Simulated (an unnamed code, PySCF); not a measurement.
System: 3-fluorobut-3-enal, C$_{4}$H$_{5}$FO, charge 0, multiplicity 1. 
Structure (B3LYP-D3(BJ)/def2-TZVP (unnamed code) minimum search):
```xyz
11

C     -1.9598    -0.3652    -0.6546
C     -0.9815    -0.0685     0.1812
F     -1.1389     0.9442     1.0734
C      0.3674    -0.6940     0.2898
C      1.4753     0.2397    -0.1686
O      2.4005    -0.1159    -0.8464
H     -1.8332    -1.1622    -1.3713
H     -2.8941     0.1764    -0.6333
H      0.4222    -1.6148    -0.2876
H      0.5605    -0.9314     1.3434
H      1.3825     1.2896     0.1722
```
Charge 0, spin multiplicity 1.

Dipole moments at this geometry, in debye (magnitudes).

```tsv
level	program	dipole (D)
SVWN5/def2-TZVPD	unnamed code	1.92
PBE/def2-TZVPD	unnamed code	1.86
revPBE/def2-TZVPD	unnamed code	1.84
r2SCAN/def2-TZVPD	unnamed code	1.92
B3LYP/def2-TZVPD	PySCF	2.00
PBE0/def2-TZVPD	unnamed code	1.99
BHLYP/def2-TZVPD	unnamed code	2.14
r2SCANh/def2-TZVPD	unnamed code	1.96
r2SCAN0/def2-TZVPD	unnamed code	2.02
HSE06/def2-TZVPD	unnamed code	1.98
CAM-B3LYP/def2-TZVPD	unnamed code	2.06
LC-wPBE/def2-TZVPD	unnamed code	2.05
CCSD(T)/aug-cc-pVDZ	unnamed code	1.92
```
